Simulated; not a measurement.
`C#[C][GaH][SH]` + `CC[SiH3]` → `[SiH3][CH2][GaH][SH]` + `C#CC`  (formal exchange of groups at a Ga–C bond)

Calculated with an electronic-structure code (gas phase, PBE0-D4/def2-TZVP geometries, no zero-point term in ΔE). CBS: MP2 limit from def2 TZ/QZ plus the TZ coupled-cluster correction, frozen cores. This one scheme is used for every species. Functionals use def2-TZVPP. B3LYP here is the variant with VWN-RPA as its local correlation; programs differ in this. For Ga outer-core shells are correlated without core-valence functions, which leaves a few kJ/mol of doubt a bond. Scalar relativity is left out up to krypton. One conformer a species, not always the lowest.

**Question.** Is it downhill or uphill in electronic energy at CCSD(T)/CBS, and by how much? (An estimate is asked.)

**Answer.** The calculation gave: Nearly level: ΔE = +0.02 eV.

**Question.** What do these levels give: r2SCAN-D4, B3LYP-D4, B3LYP, MP2/def2-TZVPP, CCSD(T)/def2-TZVPP, HF/def2-QZVPP? (Best estimate.)

**Answer.** The program gave: r2SCAN-D4 -0.02, B3LYP-D4 -0.01, B3LYP 0.02, MP2/def2-TZVPP 0.05, CCSD(T)/def2-TZVPP 0.07, HF/def2-QZVPP 0.13 eV.

Largest T1 diagnostic among the species: 0.014.

In def2-TZVPP, CCSD(T) changes the Hartree–Fock value by −0.06 eV (the triples alone add −0.00 eV) and MP2 changes it by −0.09 eV. The D4 term adds −0.04 eV with B3LYP and −0.02 eV with PBE0; it sums over pairs of atoms, weighted by their polarisabilities, and B3LYP, whose exchange is more repulsive, gets the larger term.

Wall times of runs on species here (7 to 11 atoms): PBE0-D4/def2-TZVPP single point (4 runs), 0.75 to 3.6 s each; r2SCAN-D4/def2-TZVPP single point (4 runs), 1.4 to 6.5 s each; MP2/def2-QZVPP single point (3 runs), 23 to 26 s each; PBE0-D4/def2-TZVP vibrational analysis (3 runs), 21 s to 2.4 min each. They ran on 2 to 4 threads of Arm Neoverse V1 or Arm Neoverse V2 (where recorded). Some hosts were shared with other jobs. The program was a development build.
